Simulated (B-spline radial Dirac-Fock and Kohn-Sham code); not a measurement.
The computed values come from a radial finite-basis atomic code: Dirac-Fock energy differences between relaxed states, corrected for Breit and QED terms. Correlation and solid-state effects are left out.

Question: Identify the element and charge state from the binding energies below (tabulated ground configuration; the least bound level is included).

```tsv
level	binding energy (eV)
1s	93621.8
2s	21249.9
2p1/2	20639.2
3s	8456.2
3p	7841.9
```

Answer: Pb⁶⁶⁺: Z = 82 with 16 electrons, [Ne] 3s2 3p4. The hydrogen-like estimate √(E/Ry) = 83.0 for the K level lies 1.0 above Z (screening lowers it, relativity raises it); the outermost level, at 7841.9 eV, fixes the charge.

Question: Identify the element and charge state from the binding energies below (tabulated ground configuration; the least bound level is included).

```csv
level,binding energy (eV)
L2,10371.4
M2,2570.5
M4,1968.5
M5,1921.0
N2,774.9
N3,722.0
"N6,7",368.8
```

Answer: Yb¹⁶⁺: Z = 70 with 54 electrons, [Kr] 4d10 4f8.

Question: Identify the element and charge state from the binding energies below (tabulated ground configuration; the least bound level is included).

```
level  binding energy (eV)
   1s              97013.0
   2s              18779.0
   3s               5594.2
3p1/2               5277.2
3d5/2               4057.3
4p1/2               2070.1
   4f               1363.5
```

Answer: At³⁴⁺: Z = 85 with 51 electrons, [Kr] 4d10 4f5. The hydrogen-like estimate √(E/Ry) = 84.4 for the K level lies 0.6 below Z (screening lowers it, relativity raises it); the outermost level, at 1363.5 eV, fixes the charge.

Question: An atom or ion in its tabulated ground configuration has these computed binding energies (the last is its least bound level). Which is it?

```
level  binding energy (eV)
   1s              12815.5
   2s               2435.0
2p1/2               2265.3
2p3/2               2228.1
   3s                907.1
```

Answer: As²¹⁺: Z = 33 with 12 electrons, [Ne] 3s2. The hydrogen-like estimate √(E/Ry) = 30.7 for the K level lies 2.3 below Z; the outermost level, at 907.1 eV, fixes the charge.

Question: Identify the element and charge state from the binding energies below (tabulated ground configuration; the least bound level is included).

```
level  binding energy (eV)
2p1/2              25884.2
2p3/2              20402.6
   3s               7008.3
5d5/2                153.8
   6s                81.21
6p1/2                55.06
   5f                22.60
```

Answer: Es²⁺: Z = 99 with 97 electrons, [Rn] 5f11.
